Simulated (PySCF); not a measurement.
## NMR parameters of Cu(CO)I

Cu(CO)I, CCuIO, point group C∞v.

Bonds: Cu1-C2 1.830 Å, Cu1-I4 2.390 Å, C2-O3 1.129 Å.

GIAO calculations in PySCF 2.14.0 with density-fitted response routines on the PBE0-D3(BJ)/def2-SVP structure: isolated species, scalar relativity only through the core potential, equivalent atoms averaged; basis pcSseg-1 (pcSseg-2 on Cu, def2-TZVP on I).

**Question.** Give the isotropic shieldings (ppm) with B3LYP, PBE, PBE0.

**Answer.** 
```csv
atoms,environment,B3LYP,PBE,PBE0
Cu1,"Cu bonded to C, I",858,642,900
O3,oxygen bonded to C,-28.5,-7.1,-30.7
C2,"carbon bonded to Cu, O",16.9,30.0,18.6
HOMO–LUMO gap (eV),–,3.87,2.58,4.31
```

**Question.** And the chemical shifts, against references computed in the same way?

**Answer.** 
```tsv
atoms	nucleus, reference	B3LYP	PBE	PBE0
O3	17O, H2O	362.5	341.7	365.2
C2	13C, TMS	162.3	150.1	165.8
```

**Question.** Which part of the shielding of Cu1 depends on the functional?

**Answer.** Diamagnetic: B3LYP 2405, PBE 2404, PBE0 2405 ppm; paramagnetic: B3LYP -1547, PBE -1763, PBE0 -1505 ppm. The diamagnetic part, set mainly by inner electrons, hardly moves; the paramagnetic part goes with low-lying magnetically allowed excitations and carries the spread.

I is described by an effective core potential, so it has no shielding of its own here; spin–orbit effects on the atoms bonded to it, which can be large, are absent, and the values of these neighbours are rough. Unscaled 17O shifts of doubly bonded oxygen tend to come out too high, by tens of ppm or more. Experimental scales use liquid or dissolved standards, which lie at an offset from isolated H2O (liquid H2O: subtract about 36 ppm).

Time and hardware: 3 timed runs behind this (inputs of 4 atoms) needed 12 to 23 s of wall time each, on one thread (processor not recorded).
